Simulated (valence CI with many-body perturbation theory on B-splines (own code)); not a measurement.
## Level structure of Fm19+

Calculated by relativistic CI+MBPT: three valence electrons over a frozen Dirac-Fock core [Xe] 4f14 5d10, radial functions for each j: 7 s, 7 p, 7 d, 7 f, 4 g, 2 h, with the one-electron correlation potential Σ1 (screened to all orders), the two-electron term Σ2, the three-electron term Σ3, Breit, model QED; selected single and double excitations, second order for the rest, scaled by the run's own slope (own B-spline code, finite nucleus).

No measured levels were compared; by estimate terms of the open shell hold to a few per cent of their energy, and close levels can change places; configurations with another count of f electrons can be misplaced by thousands of cm⁻¹. Excitations out of the core, of the other parity, are not computed and may begin above about 115 eV (a cautious bound); beyond it only levels of the ground parity were kept, without lifetimes.

Levels 46 to 90 of 203, with energies above the lowest level, (5f5/2 6s^2) J=5/2. "Leading %" is the weight of the configuration and term that name the level; weights of strongly mixed levels are sums over their largest components and can fall short. In the jj column 3d3/2^4 stands for four electrons in 3d with j = 3/2. Lifetimes count E1, E2, E3, M1 and M2 decay at the calculated energies, and are blank where another channel may lead or the interval is too uncertain; long ones can be off by a factor of two.

```
No.  Configuration  Term     J  E (cm⁻¹)  Leading %      g  Second component  Lifetime                Leading jj
 46            5f³   ²G°   7/2    372510         49  1.021      33 % 5f³ ⁴F°   38.6 ns      5f5/2^2 5f7/2 (96 %)
 47            5f³   ⁴I°  15/2    377810         46  1.107      39 % 5f³ ²K°   1.47 μs      5f5/2^2 5f7/2 (64 %)
 48            5f³   ⁴G°   7/2    379310         65  1.063      26 % 5f³ ⁴F°    106 ns      5f5/2^2 5f7/2 (89 %)
 49            5f³   ²H°  11/2    385370         45  1.082      27 % 5f³ ²I°   12.9 ns      5f5/2^2 5f7/2 (73 %)
 50            5f³   ⁴D°   3/2    386600         39  1.058      31 % 5f³ ²D°   15.4 ns      5f5/2^2 5f7/2 (78 %)
 51            5f³   ²K°  13/2    386720         65  0.991      29 % 5f³ ⁴I°   55.2 ns      5f5/2 5f7/2^2 (68 %)
 52            5f³   ⁴D°   1/2    386900         50  0.332      50 % 5f³ ²P°   83.7 ns      5f5/2^2 5f7/2 (95 %)
 53            5f³   ⁴D°   5/2    387430         39  1.156      37 % 5f³ ²D°   18.4 ns      5f5/2^2 5f7/2 (88 %)
 54            5f³   ⁴F°   9/2    387610         46  1.159      24 % 5f³ ²H°   23.5 ns      5f5/2 5f7/2^2 (58 %)
 55            5f³   ⁴G°   9/2    394790         57  1.082      31 % 5f³ ²H°   54.1 ns      5f5/2 5f7/2^2 (79 %)
 56            5f³   ²G°   7/2    395880         47  1.039      39 % 5f³ ⁴F°   29.5 ns      5f5/2 5f7/2^2 (95 %)
 57            5f³   ²L°  15/2    396450         54  1.052      41 % 5f³ ⁴I°   5.86 μs      5f5/2 5f7/2^2 (42 %)
 58            5f³   ²D°   3/2    398760         35  1.222      26 % 5f³ ⁴S°   17.2 ns      5f5/2 5f7/2^2 (83 %)
 59            5f³   ²H°  11/2    398790         71  1.050      22 % 5f³ ²I°   49.5 ns      5f5/2 5f7/2^2 (68 %)
 60            5f³   ²D°   5/2    404280         73  1.182      15 % 5f³ ⁴F°   20.3 ns      5f5/2 5f7/2^2 (92 %)
 61            5f³   ²H°   9/2    408310         56  1.029      18 % 5f³ ⁴F°   3.41 ns      5f5/2 5f7/2^2 (66 %)
 62            5f³   ⁴G°  11/2    408590         53  1.137      29 % 5f³ ²I°   19.6 ns      5f5/2 5f7/2^2 (86 %)
 63            5f³   ⁴D°   1/2    408680         49  0.328      48 % 5f³ ²P°   11.1 ns      5f5/2 5f7/2^2 (93 %)
 64            5f³   ⁴D°   7/2    410840         84  1.371       9 % 5f³ ²F°   22.6 ns      5f5/2 5f7/2^2 (60 %)
 65            5f³   ²I°  13/2    412550         88  1.062      10 % 5f³ ²K°   14.3 ns      5f5/2 5f7/2^2 (96 %)
 66            5f³   ²D°   3/2    414150         42  1.026      34 % 5f³ ⁴D°   4.45 ns      5f5/2 5f7/2^2 (86 %)
 67            5f³   ²L°  17/2    416310        100  1.057                     6.05 ms     5f5/2 5f7/2^2 (100 %)
 68          5f²6p   ⁴I°   9/2    418800         54  0.830    31 % 5f²6p ²H°    127 ps      5f5/2^2 6p1/2 (95 %)
 69            5f³   ²F°   5/2    419270         48  1.008      32 % 5f³ ⁴D°   2.68 ns      5f5/2 5f7/2^2 (90 %)
 70            5f³   ²K°  15/2    420540         56  1.045      31 % 5f³ ²L°    566 ns            5f7/2^3 (71 %)
 71            5f³   ²G°   9/2    421270         55  1.113      18 % 5f³ ²H°   14.4 ns            5f7/2^3 (76 %)
 72          5f²6p   ⁴H°   7/2    429850         24  0.915    22 % 5f²6p ²G°    170 ps      5f5/2^2 6p1/2 (63 %)
 73            5f³   ²D°   3/2    432120         49  1.065      31 % 5f³ ²P°   10.1 ns            5f7/2^3 (90 %)
 74          5f²6p   ⁴G°   5/2    433050         54  0.752    31 % 5f²6p ²F°    124 ps      5f5/2^2 6p1/2 (87 %)
 75            5f³   ²H°  11/2    433490         56  1.093      21 % 5f³ ⁴G°   13.7 ns            5f7/2^3 (82 %)
 76            5f³   ²F°   7/2    434690         65  1.066      26 % 5f³ ²G°   3.53 ns      5f5/2^2 5f7/2 (45 %)
 77            5f³   ²G°   9/2    437260         76  1.077      18 % 5f³ ²H°   4.07 ns      5f5/2 5f7/2^2 (74 %)
 78            5f³   ²G°   7/2    438860         36  0.951      21 % 5f³ ²F°    287 ps      5f5/2 5f7/2^2 (52 %)
 79            5f³   ²D°   5/2    440740         53  1.118      22 % 5f³ ²F°   1.81 ns            5f7/2^3 (70 %)
 80          5f²6p   ²D°   3/2    442990         43  0.749    35 % 5f²6p ⁴F°    117 ps      5f5/2^2 6p1/2 (82 %)
 81          5f²6p   ⁴I°  11/2    449940         51  1.000    17 % 5f²6p ⁴H°    116 ps  5f5/2 5f7/2 6p1/2 (98 %)
 82          5f²6p   ⁴H°   9/2    450110         27  1.036    19 % 5f²6p ⁴G°    115 ps  5f5/2 5f7/2 6p1/2 (98 %)
 83          5f²6p   ⁴G°   7/2    453350         34  1.045    17 % 5f²6p ⁴F°    117 ps  5f5/2 5f7/2 6p1/2 (95 %)
 84          5f²6p   ⁴F°   5/2    457200         33  1.119    22 % 5f²6p ⁴D°    120 ps  5f5/2 5f7/2 6p1/2 (93 %)
 85          5f²6p   ²H°   9/2    462310         29  1.049    23 % 5f²6p ⁴G°    111 ps  5f5/2 5f7/2 6p1/2 (96 %)
 86          5f²6p   ²F°   7/2    465640         35  1.107    20 % 5f²6p ⁴G°    110 ps  5f5/2 5f7/2 6p1/2 (92 %)
 87          5f²6p   ⁴D°   1/2    466670         43  0.770    31 % 5f²6p ²P°    115 ps      5f5/2^2 6p1/2 (89 %)
 88          5f²6p   ²I°  13/2    468750         37  1.071    26 % 5f²6p ²K°    115 ps  5f5/2 5f7/2 6p1/2 (76 %)
 89          5f²6p   ²D°   3/2    471130         29  1.210    26 % 5f²6p ⁴D°    115 ps  5f5/2 5f7/2 6p1/2 (87 %)
 90          5f²6p   ⁴G°  11/2    471690         49  1.175    29 % 5f²6p ²H°    109 ps      5f7/2^2 6p1/2 (50 %)
```

Where two levels of one J and parity lie close, their mixing, g and order are uncertain.

Run time: the calculation behind this took 1.9 min of wall time on one thread of Intel Xeon at 2.3 GHz. The host was shared with other jobs, which can slow a run.
